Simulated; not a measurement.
Task: Coulomb parameter of the 3d shell of the manganese ion Mn2+ in the model configuration [Ar] 3d3 4p2, as a second difference U = [E(n + 1) + E(n - 1) - 2 E(n)] / (1)^2 with all orbitals relaxed. "Bare": the charge of the atom changes with n. "Screened": the 4p shell takes up the change at fixed total charge, which measures U(3d,3d) + U(4p,4p) - 2 U(3d,4p). Calculated with a radial shooting solver on a logarithmic mesh with Libxc functionals: scalar-relativistic Kohn-Sham, PBEsol, spin-unpolarised, spherical densities, finite nucleus; Fermi nuclear charge, rms radius 3.7057 fm. Estimate both.

Result: U(bare) = 17.777 eV, U(screened by 4p) = 5.967 eV, against the Slater integral F0(3d,3d) = 25.156 eV with frozen orbitals.

Timing: 5 timed runs behind this took 0.08 s of wall time each, on one thread (processor not recorded).
